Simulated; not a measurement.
Results of a calculation; reference values are marked as such.
I, 53 electrons, occupied as [Kr] 4d10 5s2 5p4 6p1 (not the ground configuration).

Level of theory: scalar-relativistic Kohn-Sham, PBE, spin-unpolarised, spherical densities, finite nucleus; Fermi nuclear charge, rms radius 4.75 fm (a radial shooting solver on a logarithmic mesh with Libxc functionals).

Energy parts (eV):
total: -193631.906
kinetic: 203233.844
electron-nucleus: -468214.985
Hartree: 76268.441
exchange-correlation: -4919.206

Orbitals (lengths in bohr, moments of r in powers of bohr; r(max) is where P^2 peaks):
| orbital | occ. | eigenvalue (eV) | <r^2> | <r^4> | r(max) | <r> |
|---|---|---|---|---|---|---|
| 1s | 2 | -32988.35 | 0.001005 | 2.642e-06 | 0.01754 | 0.02722 |
| 2s | 2 | -5101.868 | 0.01619 | 0.0004503 | 0.09912 | 0.1172 |
| 2p | 6 | -4579.889 | 0.01282 | 0.0003256 | 0.07948 | 0.1025 |
| 3s | 2 | -1034.412 | 0.1127 | 0.01932 | 0.2856 | 0.3141 |
| 3p | 6 | -865.2408 | 0.1130 | 0.02030 | 0.2794 | 0.3121 |
| 3d | 10 | -611.8576 | 0.09857 | 0.01774 | 0.2318 | 0.2886 |
| 4s | 2 | -186.4240 | 0.6185 | 0.5630 | 0.6805 | 0.7399 |
| 4p | 6 | -133.4075 | 0.7144 | 0.7777 | 0.7151 | 0.7919 |
| 4d | 10 | -56.0925 | 0.9915 | 1.689 | 0.7781 | 0.9203 |
| 5s | 2 | -22.5569 | 4.176 | 26.47 | 1.691 | 1.924 |
| 5p | 4 | -11.6861 | 6.222 | 62.36 | 1.983 | 2.334 |
| 6s | 0 | -2.4867 | 41.90 | 2745 | 5.045 | 6.068 |
| 6p | 1 | -1.2508 | 76.39 | 8798 | 7.356 | 8.249 |
| 5d | 0 | -1.0286 | 45.62 | 4271 | 3.772 | 6.055 |

The highest occupied level is 6p at -1.251 eV. The configuration is held as typed, so some empty levels lie below it. The density falls to 0.001 e/bohr^3 at r = 4.32 bohr. Summed over all electrons, <r^2> = 127.1 bohr^2, which gives a Langevin (diamagnetic) susceptibility term of -101 x 10^-6 cm^3/mol.

Timing: the run behind this needed 0.13 s (wall time) on one thread (processor not recorded).
